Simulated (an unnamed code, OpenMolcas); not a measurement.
**A ladder of methods for CH6FNSi (SMILES CN[SiH2]F)**

The species is CH6FNSi (10 atoms), meant as a singlet with charge 0. SMILES: `CN[SiH2]F`. The shape is that of a PBE0-D4/def2-TZVP optimisation. This is one conformer, not always the lowest.

```xyz
10

C    -0.8498    0.8572   -0.7091
N    -0.5092   -0.0784    0.3430
Si    1.0258   -0.7404    0.6109
F     1.4449   -1.9043   -0.4134
H    -1.3105    0.3736   -1.5777
H    -1.5320    1.6303   -0.3442
H     0.0558    1.3606   -1.0553
H    -1.3073   -0.5184    0.7725
H     1.0285   -1.3562    1.9568
H     2.0367    0.3247    0.4196
```

Quantity: the vertical ionisation energy (to the doublet cation), in eV. The values are calculated.

```
            level                    kind     program  value (eV)  CPU time (all runs)
       HF/cc-pVDZ            Hartree–Fock     unnamed        8.45                8.2 s
    SVWN5/cc-pVDZ                     LDA     unnamed        9.51                 14 s
      PBE/cc-pVDZ                     GGA     unnamed        9.33                 22 s
    M06-L/cc-pVDZ                meta-GGA  OpenMolcas        9.42                    –
   M06-2X/cc-pVDZ         hybrid meta-GGA  OpenMolcas        9.68                    –
CAM-B3LYP/cc-pVDZ  range-separated hybrid     unnamed        9.55                 31 s
   B2PLYP/cc-pVDZ           double hybrid     unnamed        9.47                 37 s
     CCSD/cc-pVDZ   coupled cluster or CI     unnamed        9.40              1.7 min
```

The values span 8.45 to 9.68 eV. CPU times are rough (shared hosts, several kinds of processor).

Wall-clock times with 10 atoms in the input: unnamed code (12 runs), 3.3 to 85 s each. They ran on one thread of various AMD EPYC, Arm Neoverse and Intel Xeon processors. Each time covers all that its run computed. The machines were shared, so the times are rough. The unnamed code was a development build.
